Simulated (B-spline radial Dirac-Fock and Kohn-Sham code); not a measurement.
# Radiative decay of the 2s hole in Cm⁺

System: curium as Cm⁺, configuration [Rn] 5f6 7s2 7p1 (an excited configuration).

Method: one-electron (LDA, Dirac) transition rates at Dirac-Fock energies. Computed with a radial B-spline solver.

| line | multipole | energy (eV) | width (meV) | share (%) |
| --- | --- | --- | --- | --- |
| L1-L3 | E1 | 5562.1 | 213 | 6.94 |
| L1-M2 | E1 | 18584.7 | 1090 | 35.5 |
| L1-M3 | E1 | 19684.7 | 848 | 27.7 |
| L1-M4 | E2 | 20304.5 | 55.1 | 1.80 |
| L1-M5 | E2 | 20519.5 | 81.9 | 2.67 |
| L1-N2 | E1 | 23022.6 | 297 | 9.71 |
| L1-N3 | E1 | 23318.1 | 272 | 8.88 |
| L1-N4 | E2 | 23607.3 | 9.54 | 0.312 |
| L1-N5 | E2 | 23660.8 | 15.4 | 0.503 |
| L1-O2 | E1 | 24217.6 | 76.4 | 2.49 |
| L1-O3 | E1 | 24290.2 | 71.4 | 2.33 |
| L1-O4 | E2 | 24403.5 | 1.87 | 0.0612 |
| L1-O5 | E2 | 24414.5 | 3.06 | 0.0999 |
| L1-P2 | E1 | 24504.7 | 14.5 | 0.474 |
| L1-P3 | E1 | 24518.0 | 12.8 | 0.417 |
| L1-Q2 | E1 | 24548.6 | 0.380 | 0.0124 |
| L1-Q3 | E1 | 24550.0 | 0.360 | 0.0118 |

The listed lines hold 100.0 % of the radiative rate. The radiative width is 3.06 eV in the length form and 3.09 eV in the velocity form; the two differ because the transition energies are not eigenvalue differences of the potential that gave the orbitals.
